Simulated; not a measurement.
Question: Es, configuration [Rn] 5f9 7s2 7p2 (not the ground configuration). All-electron calculation, scalar-relativistic Kohn-Sham, BLYP, spin-unpolarised, spherical densities, point nucleus. Program: a radial shooting solver on a logarithmic mesh with Libxc functionals. Some entries of the table are withheld. Estimate them.

orbital,occ.,eigenvalue (hartree),<r^2> (bohr^2)
1s,2,-5122.983,0.0002103
2s,2,-986.3053,0.003112
2p,6,-794.5330,0.002917
3s,2,-255.1661,0.01999
3p,6,-202.8989,(1)
3d,10,(2),(3)
4s,2,-68.14075,0.09082
4p,6,(4),0.1086
4d,10,-35.96162,0.1175
4f,14,-20.50730,0.1117
5s,2,-16.05898,0.3716
5p,6,-10.62339,0.4796
5d,10,-5.43728,0.6455
6s,2,-2.63083,1.738
6p,6,-1.31344,2.709
5f,9,-0.69694,1.359
7s,2,-0.29358,11.60
7p,2,-0.09623,25.05

Answer: 
(1) 3p <r^2> (bohr^2): 0.02219
(2) 3d eigenvalue (hartree): -163.0246
(3) 3d <r^2> (bohr^2): 0.01861
(4) 4p eigenvalue (hartree): -51.14629

The calculation behind this took 0.27 s on one thread (processor not recorded).
